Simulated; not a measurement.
Correlation energies from several functionals, in hartree. Species: Ce4+ [Xe]; Tc2+ [Kr] 4d5; Rn3+ [Hg] 6p3. All-electron calculation, non-relativistic Kohn-Sham, r2SCAN, spin-polarised, spherical densities, point nucleus; meta-GGA in the generalised Kohn-Sham scheme. Program: a radial shooting solver on a logarithmic mesh with Libxc functionals. Every spin shell is full or empty, so the densities are truly spherical. Functionals are evaluated on that one density, not self-consistently.

functional     Ce4+     Tc2+     Rn3+
PW92        -5.4018  -3.8607  -8.8248
PZ          -5.4028  -3.8525  -8.8316
Wigner      -2.9146  -2.0912  -4.4462
Chachiyo    -5.3356  -3.8037  -8.7307
LYP         -2.8299  -2.0264  -4.5510
P86         -3.4343  -2.3882  -5.8404
AM05        -5.0452  -3.5883  -8.3301
revTPSS     -3.0594  -2.1362  -5.2341
r2SCAN      -3.0315  -2.1125  -5.2384
Tao-Mo      -2.9297  -2.0288  -5.0842

Run times: 3 timed runs behind this took 0.27 to 0.42 s of wall time each, on one thread (processor not recorded).
